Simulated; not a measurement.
Gas-phase electronic energies from the program, PBE0-D4/def2-TZVP geometries. CCSD(T)/CBS adds triple-zeta CCSD(T) − MP2 to the extrapolated MP2 energy (def2 sets, frozen cores). DFT in def2-TZVPP. For Ge outer-core shells are correlated without core-valence functions, which leaves a few kJ/mol of doubt a bond. Scalar relativity is left out up to krypton. Each species was taken in one conformer, which may not be the lowest.

Consider the redistribution: `[OH][GeH]([OH])[SiH3]` + `C[SiH2][Al]([CH3])[OH]` → `[CH3][Ge]([OH])([OH])[SiH3]` + `C[SiH2][AlH][OH]`.

```tsv
species	PBE0-D4 energy (Eh)
`[OH][GeH]([OH])[SiH3]`	-2520.13620
`C[SiH2][Al]([CH3])[OH]`	-688.51817
`[CH3][Ge]([OH])([OH])[SiH3]`	-2559.43559
`C[SiH2][AlH][OH]`	-649.21946
```

(1) Work out ΔE.

Largest T1 diagnostic among the species: 0.013.

Answers

(1) ΔE = (-2559.43559) + (-649.21946) − (-2520.13620) − (-688.51817) = -0.00068 Eh = -0.4 kcal/mol. CCSD(T)/CBS gives -1.5 kcal/mol.

The D4 term adds −0.8 kcal/mol with B3LYP and −0.4 kcal/mol with PBE0; it sums over pairs of atoms, weighted by their polarisabilities, and B3LYP, whose exchange is more repulsive, gets the larger term. From PBE to PBE0 (25 % exact exchange), in def2-TZVPP and without D4, ΔE moves by −0.8 kcal/mol.

B3LYP here is the variant with VWN-RPA as its local correlation; programs differ in this.

Wall times of runs on species here (10 to 14 atoms): PBE0-D4/def2-TZVPP single point (4 runs), 1.9 to 4.5 s each on 2 to 4 threads, plus one NVIDIA H100 GPU for one of the runs; CCSD(T)/def2-TZVPP single point (4 runs), 5.5 s to 8.5 min each on 2 to 4 threads, plus one NVIDIA H100 GPU for one of the runs. They ran on various AMD EPYC and Intel Xeon processors. The hosts and some GPUs were shared with other jobs. The program was a development build.
